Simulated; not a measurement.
Values are calculated unless marked as measured or tabulated.
Task: The mean radii <r> (bohr) of the occupied orbitals of an atom or ion are listed with their occupations. Level of theory: Dirac Kohn-Sham, HCTH/407, spin-unpolarised, spherical densities, finite nucleus; Fermi nuclear charge, rms radius of each element as measured or else 0.836 A^(1/3) + 0.57 fm (a radial shooting solver on a logarithmic mesh with Libxc functionals).

| orbital | occ. | <r> |
|---|---|---|
| 1s1/2 | 2 | 0.009830 |
| 2s1/2 | 2 | 0.04028 |
| 2p1/2 | 2 | 0.03122 |
| 2p3/2 | 4 | 0.04460 |
| 3s1/2 | 2 | 0.1068 |
| 3p1/2 | 2 | 0.09860 |
| 3p3/2 | 4 | 0.1224 |
| 3d3/2 | 4 | 0.1043 |
| 3d5/2 | 6 | 0.1108 |
| 4s1/2 | 2 | 0.2292 |
| 4p1/2 | 2 | 0.2244 |
| 4p3/2 | 4 | 0.2680 |
| 4d3/2 | 4 | 0.2593 |
| 4d5/2 | 6 | 0.2708 |
| 4f5/2 | 6 | 0.2500 |
| 4f7/2 | 8 | 0.2554 |
| 5s1/2 | 2 | 0.4535 |
| 5p1/2 | 2 | 0.4604 |
| 5p3/2 | 4 | 0.5460 |
| 5d3/2 | 4 | 0.5771 |
| 5d5/2 | 6 | 0.6027 |
| 6s1/2 | 2 | 0.9261 |
| 6p1/2 | 1.66667 | 0.9868 |
| 5f5/2 | 6 | 0.6984 |
| 5f7/2 | 8 | 0.7150 |
| 6p3/2 | 3.33333 | 1.217 |
| 6d3/2 | 4 | 1.577 |
| 7s1/2 | 2 | 2.297 |
| 6d5/2 | 6 | 1.696 |
| 7d3/2 | 0.4 | 9.439 |
| 7d5/2 | 0.6 | 9.993 |

Name the element and its charge. Open shells, if any, are shared by 2j + 1.

Result: Z = 112, copernicium, charge 0: Cn in [Hg] 5f14 6p5 6d10 7s2 7d1. The 1s radius gives Z: for a bare nucleus <r> = (2 gamma + 1)/(2Z) with gamma = sqrt(1 - (Z/c)^2), 0.009609 bohr for Z = 112, and screening makes it slightly larger (0.009830 here). The occupations add up to 112, and the charge is Z minus that.

Run time: the calculation behind this took 0.33 s of wall time on one thread of Arm Neoverse V2. The host was shared with other jobs, which can slow a run.
